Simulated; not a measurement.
Ionisation ladder of bohrium, from Bh to Bh15+. Each ion is in the ground configuration listed by NIST, and IE = E(next ion) - E(this ion). Calculated with a radial shooting solver on a logarithmic mesh with Libxc functionals: scalar-relativistic Kohn-Sham, BLYP, spin-polarised, spherical densities, finite nucleus; open shells are filled with parallel spins first (spin-orbit coupling, left out, can overturn this in heavy ions); Fermi nuclear charge, rms radius 5.97 fm (estimated from 0.836 A^(1/3) + 0.57 fm).

species,configuration,E (hartree),"IE, Delta-SCF (eV)",-e(HOMO) (eV),HOMO,<r> HOMO (bohr),"IE, NIST (eV)",kind,error (eV)
Bh,[Rn] 5f14 6d5 7s2,-41481.4404,9.177,4.974,6d up,2.18,7.7,semi-emp.,+1.477
Bh+,[Rn] 5f14 6d4 7s2,-41481.1032,17.614,13.616,6d up,2.04,17.5,semi-emp.,+0.114
Bh2+,[Rn] 5f14 6d4 7s1,-41480.4558,27.727,22.420,6d up,1.97,26.7,semi-emp.,+1.027
Bh3+,[Rn] 5f14 6d4,-41479.4369,37.286,31.708,6d up,1.90,37.3,semi-emp.,-0.014
Bh4+,[Rn] 5f14 6d3,-41478.0667,48.938,43.020,6d up,1.82,49.0,semi-emp.,-0.062
Bh5+,[Rn] 5f14 6d2,-41476.2682,61.205,55.007,6d up,1.75,62.1,semi-emp.,-0.895
Bh6+,[Rn] 5f14 6d1,-41474.0190,73.980,67.552,6d up,1.70,74.9,semi-emp.,-0.920
Bh7+,[Rn] 5f14,-41471.3002,133.77,122.45,5f,0.817,134,theory,-0.2
Bh8+,[Rn] 5f13,-41466.3843,156.92,145.18,5f down,0.802,148,theory,+8.9
Bh9+,[Rn] 5f12,-41460.6177,180.88,165.55,6p down,1.22,178,theory,+2.9
Bh10+,[Rn] 5f11,-41453.9704,205.61,185.65,6p down,1.20,198,theory,+7.6
Bh11+,[Rn] 5f10,-41446.4143,231.07,206.30,6p down,1.17,228,theory,+3.1
Bh12+,[Rn] 5f9,-41437.9227,257.20,227.48,6p down,1.15,255,theory,+2.2
Bh13+,[Rn] 5f8,-41428.4707,283.99,249.16,6p down,1.13,281,theory,+3.0
Bh14+,[Rn] 5f7,-41418.0343,318.17,271.32,6p down,1.12,318,theory,+0.2
Bh15+,[Rn] 5f6,-41406.3418,346.65,294.50,6p down,1.10,337,theory,+9.7

Reference values: NIST Atomic Spectra Database (exp. = measured, semi-emp. = semi-empirical, theory = theoretical value adopted there). The ionisation energy per charge of the ion left behind rises most, in proportion, at Bh7+ ([Rn] 5f14), from 10.569 to 16.721 eV. Against the entries that are not theoretical the mean signed error is +3.0 % and the largest +19.2 %. Open shells are spherical and high-spin; term and fine-structure splittings are not resolved. Spin-orbit splitting is averaged out at the scalar-relativistic level.

Run times: 17 timed runs behind this needed 0.34 to 4.2 s of wall time each (median 0.37 s), on one thread (processor not recorded).
